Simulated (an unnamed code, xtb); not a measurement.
Pulling on the Be1–H2 bond and 1 like it together in BeH2 (SMILES [BeH2]) (multiplicity 1 held, fragments rigid). Energies count from the point at 1.330 Å.
Geometry at that point (charge 0, multiplicity 1):
```tsv
atom	x (Å)	y (Å)	z (Å)
Be	0.0000	0.0000	0.0000
H	0.0000	0.0000	-1.3301
H	0.0000	0.0000	1.3301
```

```
level                                  energy at R = 4.256 Å (kJ/mol)  minus FCI/cc-pVDZ  cost
-------------------------------------  ------------------------------  -----------------  ----
GFN2-xTB                                                        903.3              325.6     -
R-HF/cc-pVDZ                                                   1160.6              582.9     -
U-SCS-MP2/cc-pVDZ                                               602.8               25.1     -
R-CCSD/cc-pVDZ                                                  579.4                1.7     -
U-CCSD/cc-pVDZ                                                  576.2               -1.5     -
R-CCSD(T)/cc-pVDZ                                               539.0              -38.7     -
U-CCSD(T)/cc-pVDZ                                               577.3               -0.4     -
R-CCSDT(Q)/cc-pVDZ                                              578.2                0.5     -
CASSCF(4,4)/cc-pVDZ                                             536.1              -41.6     -
SC-NEVPT2 on CASSCF(4,4)/cc-pVDZ                                575.8               -1.9    ×1
FIC-NEVPT4(SD) on CASSCF(4,4)/cc-pVDZ                           589.0               11.3    ×1
FIC-MRCISD on CASSCF(4,4)/cc-pVDZ                               577.8                0.1     -
FIC-MRCISD+Q on CASSCF(4,4)/cc-pVDZ                             576.4               -1.3    ×1
FCI/cc-pVDZ                                                     577.7                0.0     -
```

 Full CI is exact for the correlated electrons in its own basis alone.

The rows run from 536.1 (CASSCF(4,4)/cc-pVDZ) to 1160.6 kJ/mol (R-HF/cc-pVDZ). In cc-pVDZ the value moves R-HF 1160.6, R-CCSD 579.4, R-CCSD(T) 539.0, a shift of -621.6 from R-HF to R-CCSD(T). With both bonds stretched this far, R-CCSD(T) falls 38.7 kJ/mol below full CI, which is a failure of the method on a closed-shell reference and not the true energy of breaking the bonds.

Restricted levels (R-, RO-) in cc, def2 and unpolarised 6-31G sets keep to the state of the molecule at rest. Unrestricted levels (U-) break spin symmetry where that is lower. Active spaces are followed from a long bond inwards. Full CI gives the lowest state of the spin. Levels need not reach the same state.

Correlated levels freeze the cores.

Doubts at one or more of the structures used: a restricted determinant that unrestricted orbitals would lower (R-HF/cc-pVDZ, R-CCSD/cc-pVDZ, R-CCSD(T)/cc-pVDZ, R-CCSDT(Q)/cc-pVDZ); a spin-contaminated determinant (U-SCS-MP2/cc-pVDZ, U-CCSD/cc-pVDZ, U-CCSD(T)/cc-pVDZ); other coupled-cluster roots lie near (R-CCSD/cc-pVDZ, R-CCSD(T)/cc-pVDZ, R-CCSDT(Q)/cc-pVDZ); T1 above 0.05 (R-CCSD/cc-pVDZ, U-CCSD/cc-pVDZ, R-CCSD(T)/cc-pVDZ, U-CCSD(T)/cc-pVDZ, R-CCSDT(Q)/cc-pVDZ).

Run with the unnamed code; xtb for the GFN methods. Each number belongs to the level named beside it. The GFN methods have no spin term and hold the electronic entropy of 300 K.

Costs are rough ratios of core time to SC-NEVPT2 on CASSCF(4,4)/cc-pVDZ (about 1.2 s over the structures, on one shared machine); a dash marks a level with no comparable run of its own.
